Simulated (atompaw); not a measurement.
Logarithmic derivatives: N (Z = 7), PAW (atompaw)

nitrogen, PAW, made with atompaw 4.2.0.5 (PBE, scalar-relativistic). Core [He], reference 2s2 2p2 (charge +1). Waves: 2s (bound): rc 1.50 bohr; 2s channel at -1.15 Ry: rc 1.05 bohr; 2p (bound): rc 1.50 bohr; 2p channel at -0.4 Ry: rc 1.50 bohr; 3d channel at -0.05 Ry: rc 1.50 bohr; 3d channel at 2.65 Ry: rc 1.50 bohr. Local part: bessel scheme, radius 1.05 bohr. Core correction: smooth core density matched at 1.05 bohr. Augmentation charge: besselshape compensation charge, radius 1.25 bohr; PAW radius 1.50 bohr; waves and projectors: custom polynom vanderbiltortho.

The phase is arctan(r·u′/u) with u = r·R(r), unwrapped; energies in Ry, scanned from -4 to 5 Ry. A pole is an energy at which the radial function vanishes at the test radius. The pseudo phase is shifted by a multiple of π to meet the all-electron one at the reference energy, and phase errors are pseudo minus all-electron; the curves can meet again beyond the range given. Levels narrower than the energy grid can be missing from the lists of poles.

**Question.** For each channel, where are the poles, and over which energies does the pseudopotential scatter like the atom?

**Answer.**

| channel | radius (bohr) | reference energy (Ry) | poles, all-electron | poles, pseudo | unbroken range about the reference energy with phases within 0.05 rad | phase error 1 Ry above the reference energy (rad) |
| --- | --- | --- | --- | --- | --- | --- |
| s | 1.50 | -2.39 | 0.00 | 0.00 | the whole range | +0.000 |
| p | 1.50 | -1.52 | 0.36 | 0.36 | the whole range | +0.000 |
| d | 1.50 | -0.05 | none | none | the whole range | +0.000 |

Phases in the d channel:

| E (Ry) | all-electron | pseudo |
| --- | --- | --- |
| -4.00 | 1.267 | 1.267 |
| -3.52 | 1.252 | 1.252 |
| -3.04 | 1.235 | 1.235 |
| -2.56 | 1.215 | 1.215 |
| -2.08 | 1.191 | 1.191 |
| -1.60 | 1.163 | 1.163 |
| -1.12 | 1.128 | 1.128 |
| -0.64 | 1.086 | 1.086 |
| -0.16 | 1.031 | 1.031 |
| 0.32 | 0.959 | 0.959 |
| 0.80 | 0.860 | 0.860 |
| 1.28 | 0.720 | 0.720 |
| 1.76 | 0.515 | 0.515 |
| 2.24 | 0.220 | 0.220 |
| 2.72 | -0.158 | -0.158 |
| 3.20 | -0.534 | -0.534 |
| 3.68 | -0.827 | -0.827 |
| 4.16 | -1.030 | -1.030 |
| 4.64 | -1.170 | -1.170 |

The atompaw run behind this took 0.46 s (wall time) on one thread (processor not recorded).
